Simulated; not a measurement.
Task: The mean radii <r> (bohr) of the occupied orbitals of an atom or ion are listed with their occupations. All-electron calculation, non-relativistic Kohn-Sham, LB94 model potential, spin-polarised, spherical densities, point nucleus. Program: a radial shooting solver on a logarithmic mesh with Libxc functionals.

orbital  occ.      <r>
1s down     1  0.01679
1s up       1  0.01679
2s up       1  0.07028
2s down     1  0.07027
2p up       3  0.05926
2p down     3  0.05925
3s down     1   0.1729
3s up       1   0.1728
3p up       3   0.1638
3p down     3   0.1639
3d up       5   0.1419
3d down     5   0.1420
4s up       1   0.3403
4s down     1   0.3402
4p up       3   0.3355
4p down     3   0.3353
4d up       4   0.3219

Name the element and its charge. Open shells, if any, are filled with parallel spins first.

Result: Z = 90, thorium, charge +50: Th50+ in [Kr] 4d4. The 1s radius gives Z: for a bare nucleus <r> = 1.5/Z, 0.01667 bohr for Z = 90, and screening makes it slightly larger (0.01679 here). The occupations add up to 40, and the charge is Z minus that.

Time and hardware: the run behind this took 0.14 s of wall time on one thread (processor not recorded).
